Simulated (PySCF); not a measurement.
1,4-dioxane (C4H8O2), SMILES C1COCCO1, here in the twist-boat conformation (D2), not the chair that the real molecule mainly takes.

Coordinates come from a PBE0-D3(BJ)/def2-SVP optimisation. The values are those of a single conformer.

Computed with SMD-B3LYP/def2-SVP (PySCF).

Solvation free energies are E(SMD) − E(gas) at the gas-phase geometry, for 1 M in both phases. In vacuum the dipole moment is 0.00 D.

Question: Estimate the solvation free energies in water, tetrahydrofuran, methanol. (An estimate is asked for; the answer gives what the named calculation found.)

Answer: 
| solvent | ΔG(solv) (kcal/mol) | its non-electrostatic (CDS) part | dipole (D) |
|---|---|---|---|
| water | -4.7 | 2.5 | 0.00 |
| tetrahydrofuran | -4.8 | -1.8 | 0.00 |
| methanol | -6.2 | 0.8 | 0.00 |
